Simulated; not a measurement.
The numbers below are computed, except where a source is named.
All-electron atom: Co2.25+ in [Ar] 3d(up 4, down 2.75) (fractional occupations, a model configuration).

Code: a radial shooting solver on a logarithmic mesh with Libxc functionals. Model: non-relativistic Kohn-Sham, PBE, spin-polarised, spherical densities, point nucleus.

Energy parts (eV):
total: -37584.507
kinetic: 37556.836
electron-nucleus: -88989.795
Hartree: 15434.870
exchange-correlation: -1586.418

Orbitals (lengths in bohr, moments of r in powers of bohr):
orbital  occ.  eigenvalue (eV)      <r>       <r^4>  <1/r>     <r^2>
1s down     1        -7539.680  0.05691  0.00004807  26.51  0.004342
1s up       1        -7539.677  0.05691  0.00004807  26.51  0.004342
2s up       1        -906.6825   0.2588     0.01084  5.706   0.07896
2s down     1        -905.9979   0.2586     0.01081  5.709   0.07888
2p up       3        -790.2386   0.2263    0.007987  5.662   0.06282
2p down     3        -789.7309   0.2261    0.007964  5.664   0.06274
3s up       1        -124.0477   0.7818      0.8061  1.806    0.7053
3s down     1        -122.6303   0.7827      0.8114  1.804    0.7071
3p up       3         -89.2120   0.8169       1.081  1.682    0.7862
3p down     3         -87.8170   0.8186       1.094  1.678    0.7899
3d up       4         -32.1195   0.9882       3.870  1.340     1.258
3d down  2.75         -30.8221    1.001       4.166  1.329     1.297

The highest occupied level is 3d down at -30.822 eV. The density falls to 0.001 e/bohr^3 at r = 2.92 bohr. The electron density at the nucleus is 1.337e+04 e/bohr^3. The spin density at the nucleus is -0.2794 e/bohr^3 (1s -0.0082, 2s -0.5864, 3s 0.3152), a Fermi contact field of -14.6 T. Summed over all electrons, <r^2> = 15.28 bohr^2, which gives a Langevin (diamagnetic) susceptibility term of -12.1 x 10^-6 cm^3/mol.

The calculation behind this needed 0.17 s of wall time on one thread (processor not recorded).
